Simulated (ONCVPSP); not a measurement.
# PBEsol ONCV dataset for tellurium, fully relativistic all-electron reference.

ONCVPSP 4.0.1 was run on this input:

```
# ATOM AND REFERENCE CONFIGURATION
# atsym  z   nc   nv     iexc    psfile
  Te 52.00    8    3  -116133      upf
#
#   n    l    f
    1    0    2.00
    2    0    2.00
    2    1    6.00
    3    0    2.00
    3    1    6.00
    3    2   10.00
    4    0    2.00
    4    1    6.00
    4    2   10.00
    5    0    2.00
    5    1    1.00
#
# PSEUDOPOTENTIAL AND OPTIMIZATION
# lmax
    3
#
#   l,   rc,      ep,       ncon, nbas, qcut
    0    1.40    0.00    4    7    4.30
    1    1.90    0.00    4    8    4.80
    2    0.40    0.00    4    9   28.40
    3    1.45    0.40    4    7    6.90
#
# LOCAL POTENTIAL
# lloc, lpopt,  rc(5),   dvloc0
    4    5    0.30    0.00
#
# VANDERBILT-KLEINMAN-BYLANDER PROJECTORs
# l, nproj, debl
    0    2    2.20
    1    2    1.20
    2    2    1.90
    3    2    1.00
#
# MODEL CORE CHARGE
# icmod, fcfact, rcfact
    3    5.00    1.50
#
# LOG DERIVATIVE ANALYSIS
# epsh1, epsh2, depsh
   -4.00    5.00    0.02
#
# OUTPUT GRID
# rlmax, drl
    6.00    0.01
#
# TEST CONFIGURATIONS
# ncnf
    4
# nvcnf
#   n    l    f
    3
    4    2   10.00
    5    0    2.00
    5    1    4.00
#
    3
    4    2   10.00
    5    0    2.00
    5    1    3.00
#
    3
    4    2   10.00
    5    0    2.00
    5    1    2.00
#
    3
    4    2   10.00
    5    0    2.00
    5    1    3.50
#
```

Command:

```bash
oncvpspr.x < Te.dat > Te.out
```

Output (shortened: citation, most of the input echo, consistency checks and plot data are left out):

```
ONCVPSP  (Optimized Norm-Conservinng Vanderbilt PSeudopotential)
relativistic version 4.0.1

#   n    l    f        energy (Ha)
    1    0    2.00    -1.1621028D+03
    2    0    2.00    -1.7913190D+02
    2    1    6.00    -1.5784699D+02    -1.6792695D+02
    3    0    2.00    -3.6556882D+01
    3    1    6.00    -3.0070708D+01    -3.1949337D+01
    3    2   10.00    -2.1543665D+01    -2.1936675D+01
    4    0    2.00    -7.1635892D+00
    4    1    6.00    -5.2202889D+00    -5.5789100D+00
    4    2   10.00    -2.6341401D+00    -2.6887118D+00
    5    0    2.00    -1.5720688D+00
    5    1    1.00    -1.1494019D+00    -1.1949805D+00

Reference configufation results
  iterations    21
  all-electron total energy (Ha)   -6.79189243D+03

Begin loop to  construct optimized pseudo wave functions
and semi-local pseudopoentials for all angular momenta

   Wellstate for l =  0  n =  7 kap= -1
     eigenvalue =   0.6279
     asymptotic potential =   1.1279
     half-point radius =  3.3532

Calculating optimized projector #   1

 for l=   0

    Fraction of norm inside rc  0.180424
    Optimizing pswf for qcut=   4.29 a_B^-1,  ecut=   9.21 Ha

optimize: ERROR ps0norm > uunorm, code will stop
```

The run stopped because the continuity conditions at rc already need more norm inside rc than the all-electron wave has, so norm conservation cannot be met.

The run took about 0.56 s on one core of a shared server CPU.
